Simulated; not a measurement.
Consider the cleavage of the Si–B bond: `B[SiH](O)OC` + NH₃ → `CO[SiH](N)O` + BH₃.

Program: an electronic-structure code. Geometries: PBE0-D4/def2-TZVP. ΔE: electronic, gas phase. CBS: MP2 limit from def2 TZ/QZ plus the TZ coupled-cluster correction, frozen cores. This one scheme is used for every species. Functionals use def2-TZVPP. B3LYP here is the variant with VWN-RPA as its local correlation; programs differ in this. One conformer a species, not always the lowest.

| level | ΔE (eV) |
| --- | --- |
| r2SCAN-D4 | -0.97 |
| B3LYP-D4 | -0.97 |
| ωB97X-V | -0.97 |
| PBE0 | -0.88 |

(1) What does CCSD(T)/CBS give? (An estimate is asked.)

Largest T1 diagnostic among the species: 0.012.

Results:

(1) Computed: -0.98 eV. The listed levels differ from it by 0.01, 0.01, 0.01, 0.10 eV.

From PBE to PBE0 (25 % exact exchange), in def2-TZVPP and without D4, ΔE moves by −0.10 eV. In def2-TZVPP, CCSD(T) changes the Hartree–Fock value by +0.16 eV (the triples alone add +0.02 eV) and MP2 changes it by +0.09 eV.

CCSD(T)/CBS has its own doubt, a few kJ/mol and more with outer-core shells, so smaller differences from it don't rank the levels.

Wall times of runs on species here (4 to 12 atoms): PBE0-D4/def2-TZVPP single point (4 runs), 0.45 to 3 s each; CCSD(T)/def2-TZVPP single point (4 runs), 0.85 s to 4.1 min each. They ran on 2 to 4 threads of various AMD EPYC, Arm Neoverse and Intel Xeon processors (where recorded). Some hosts were shared, so the times are rough. The program was a development build.
